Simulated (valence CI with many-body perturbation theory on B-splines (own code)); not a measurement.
Which ion has this spectrum?

A relativistic CI+MBPT calculation for an atom or ion with 73 electrons gives these levels (cm⁻¹):

```csv
J,Parity,E,g
5/2,even,0,1.25
5/2,even,218104,1.33
7/2,even,246116,1.18
3/2,even,249935,1.13
11/2,even,253320,1.10
9/2,even,263932,1.14
5/2,even,272223,1.13
1/2,even,281647,1.73
7/2,even,282162,1.06
3/2,even,325193,0.81
5/2,even,461413,1.34
7/2,even,483570,1.21
11/2,even,488287,1.10
9/2,even,491233,1.15
```

The energies are calculated, and their last digits are not significant.

(1) Which is it?
A. Rg38+
B. Bh34+
C. Hs35+
D. Ds37+

Answers

(1) C. Hs35+, ground level (5d3/2^4 5d5/2) J=5/2.

Time and hardware: the calculation behind this needed 12 min of wall time on one thread of Intel Xeon at 2.3 GHz. The host was shared with other jobs, which can slow a run.
